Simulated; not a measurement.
input.yaml

```yaml
crystal:
  periodic: [false, false, false]
  atoms:
    - { symbol: Ga, position_ang: [-0.0958, -0.701, 0.2294] }
    - { symbol: F, position_ang: [-1.0353, 1.0281, -0.5829] }
    - { symbol: Cl, position_ang: [0.0398, -2.0812, -1.3163] }
    - { symbol: Cl, position_ang: [-0.6937, -0.9056, 2.2069] }
    - { symbol: H, position_ang: [0.068, 1.4926, -0.5132] }
    - { symbol: Cl, position_ang: [1.717, 1.167, -0.0239] }
basis:
  gaussian: { orbitals: def2-SVP }
hamiltonian:
  xc: pbe0
relax:
  f_tol: 0.15
  max_steps: 25
  restrain:
    - { distance: [0, 5], at: 2.24, k: 30.0 }
    - { distance: [4, 1], at: 0.88, k: 30.0 }
    - { distance: [0, 1], at: 3.09, k: 30.0 }
    - { distance: [4, 5], at: 2.63, k: 30.0 }
```

Launched with:

```bash
$ dft run input.yaml --threads 2 --pin off --max-ram 3072MiB --backend cpu --events-out ev --progress --plain --runs-dir out
```

Hardware: 2 threads of Intel(R) Xeon(R) Platinum 8488C (Sapphire Rapids) (shared host).

Roughly how long does this run take, and how much memory?

17 s, with a peak of 0.28 GiB, for 6 ionic steps.
